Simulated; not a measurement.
Start from `CC(=N)C[SiH3]` and change one atom or group to get `CC(=N)CBr`.

PBE0-D4/def2-TZVP geometries, multiplicity 1. Each molecule was computed in one conformer, which needn't be the lowest.

Scalar relativity is left out up to krypton.

```csv
property,`CC(=N)C[SiH3]`
HOMO energy (PBE/def2-TZVPP) / eV,-5.93
HOMO energy (ωB97M-V/def2-TZVPP) / eV,-9.86
HOMO energy (PBE0/def2-TZVPP) / eV,-7.45
HOMO–LUMO gap (PBE0/def2-TZVPP) / eV,7.43
LUMO energy (PBE0/def2-TZVPP) / eV,-0.02
size of the dipole moment (ωB97M-V/def2-TZVPP) / D,2.34
```

Q: What does the change do to each property? (An estimate is asked.)

A: Computed: 
| property | `CC(=N)CBr` | shift |
| --- | --- | --- |
| HOMO energy (PBE/def2-TZVPP) / eV | -6.28 | -0.35 |
| HOMO energy (ωB97M-V/def2-TZVPP) / eV | -10.10 | -0.24 |
| HOMO energy (PBE0/def2-TZVPP) / eV | -7.76 | -0.31 |
| HOMO–LUMO gap (PBE0/def2-TZVPP) / eV | 6.84 | -0.59 |
| LUMO energy (PBE0/def2-TZVPP) / eV | -0.92 | -0.90 |
| size of the dipole moment (ωB97M-V/def2-TZVPP) / D | 2.49 | 0.15 |

With PBE0 the HOMO falls by 0.31 eV and the LUMO falls by 0.90 eV, so the gap narrows by about 0.59 eV. PBE moves the HOMO by -0.35 eV and ωB97M-V by -0.24 eV. Dipoles are sizes alone; their direction can turn.

Spin–orbit coupling is left out; it splits and shifts lone-pair levels of the heavy atoms by tenths of an eV.

Positive LUMOs are unbound, so they and the gaps depend on the basis.

Wall-clock times of runs on species here (11 to 14 atoms): PBE0-D4/def2-TZVPP single point (2 runs), 3 to 5.5 s each; wB97M-V/def2-TZVPP single point (2 runs), 11 to 18 s each; PBE0-D4/def2-TZVP relaxation (2 runs), 47 to 48 s each. They ran on 4 threads of Arm Neoverse V1 or Arm Neoverse V2. The hosts were shared with other jobs. The program was a development build.
